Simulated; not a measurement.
A reaction path, image by image

CH₄Cl₂Ge, singlet, from a complex of CH₃ClGe ([CH3][Ge][Cl]) + HCl to a complex of GeCl₂ + CH₄; BHLYP-D4/6-31G. Settings:

```yaml
hamiltonian: {xc: {name: BHLYP}, dispersion: d4}
neb:
  images: 3
  climbing: true
  max_iterations: 60
  initial_path: idpp
  f_tol: 0.02
```

First end:

Ge1  (-0.143, 0.316, -1.325)
C2  (1.208, 0.078, 0.111)
H3  (-2.213, -0.549, 0.319)
Cl4  (-1.803, -1.710, -0.085)
Cl5  (-1.487, 1.686, -0.135)
H6  (1.866, -0.764, -0.114)
H7  (1.813, 0.993, 0.132)
H8  (0.759, -0.051, 1.096)
(Å)

Second end:

```tsv
atom	x (Å)	y (Å)	z (Å)
Ge1	-0.0456	0.0447	-2.1440
C2	0.5720	-0.1213	1.1833
H3	-0.1597	-0.8886	0.9284
Cl4	-1.7018	-1.3649	-1.9284
Cl5	-1.1200	1.9286	-1.8738
H6	1.4984	-0.2880	0.6312
H7	0.1705	0.8660	0.9528
H8	0.7862	-0.1765	2.2505
```

The ends were relaxed with PBE0-D4 in triple zeta, so they are not quite minima here (largest force components 1.09 and 1.79 eV/Å).

Energies along the converged band: It took 28 iterations. Path lengths are measured after rigid turns and shifts between images are taken out.
| image | path length (Å) | energy (eV) |
| --- | --- | --- |
| 0 | 0.00 | 0.000 |
| 1 | 1.50 | -0.051 |
| 2 (climbing) | 2.99 | 0.640 |
| 3 | 4.59 | -1.515 |
| 4 | 6.18 | -1.442 |
Energies count from the first end.

The images between the ends:
Image 1:
```json
{"atom": "Ge1", "x (Å)": "0.1175", "y (Å)": "0.4176", "z (Å)": "-1.5415"}
{"atom": "C2", "x (Å)": "0.9784", "y (Å)": "0.1732", "z (Å)": "0.2457"}
{"atom": "H3", "x (Å)": "-1.5394", "y (Å)": "-1.2778", "z (Å)": "0.7774"}
{"atom": "Cl4", "x (Å)": "-1.6734", "y (Å)": "-1.7896", "z (Å)": "-0.4181"}
{"atom": "Cl5", "x (Å)": "-1.3856", "y (Å)": "2.0287", "z (Å)": "-0.8034"}
{"atom": "H6", "x (Å)": "1.4773", "y (Å)": "-0.7911", "z (Å)": "0.3057"}
{"atom": "H7", "x (Å)": "1.7347", "y (Å)": "0.9509", "z (Å)": "0.3551"}
{"atom": "H8", "x (Å)": "0.2907", "y (Å)": "0.2880", "z (Å)": "1.0790"}
```

Image 2:
```json
{"atom": "Ge1", "x (Å)": "0.0608", "y (Å)": "0.1732", "z (Å)": "-1.5700"}
{"atom": "C2", "x (Å)": "0.6571", "y (Å)": "0.0473", "z (Å)": "0.5175"}
{"atom": "H3", "x (Å)": "-0.4719", "y (Å)": "-0.8582", "z (Å)": "0.1549"}
{"atom": "Cl4", "x (Å)": "-1.5212", "y (Å)": "-1.7910", "z (Å)": "-0.4361"}
{"atom": "Cl5", "x (Å)": "-1.3327", "y (Å)": "1.9628", "z (Å)": "-1.2068"}
{"atom": "H6", "x (Å)": "1.3981", "y (Å)": "-0.7238", "z (Å)": "0.7055"}
{"atom": "H7", "x (Å)": "1.1841", "y (Å)": "1.0007", "z (Å)": "0.4382"}
{"atom": "H8", "x (Å)": "0.0258", "y (Å)": "0.1890", "z (Å)": "1.3969"}
```

Image 3:
```json
{"atom": "Ge1", "x (Å)": "-0.0962", "y (Å)": "0.0289", "z (Å)": "-2.0426"}
{"atom": "C2", "x (Å)": "0.6170", "y (Å)": "-0.0313", "z (Å)": "1.0289"}
{"atom": "H3", "x (Å)": "-0.0781", "y (Å)": "-0.6380", "z (Å)": "0.4566"}
{"atom": "Cl4", "x (Å)": "-1.5451", "y (Å)": "-1.6963", "z (Å)": "-1.5923"}
{"atom": "Cl5", "x (Å)": "-1.4121", "y (Å)": "1.8323", "z (Å)": "-1.5573"}
{"atom": "H6", "x (Å)": "1.5039", "y (Å)": "-0.6172", "z (Å)": "1.2355"}
{"atom": "H7", "x (Å)": "0.8965", "y (Å)": "0.8871", "z (Å)": "0.5208"}
{"atom": "H8", "x (Å)": "0.1141", "y (Å)": "0.2345", "z (Å)": "1.9506"}
```

The band counts as converged below 0.02 eV/Å. Hardware: 4 CPU threads of an Arm Neoverse V1, shared host. Wall time about 2.5 min.
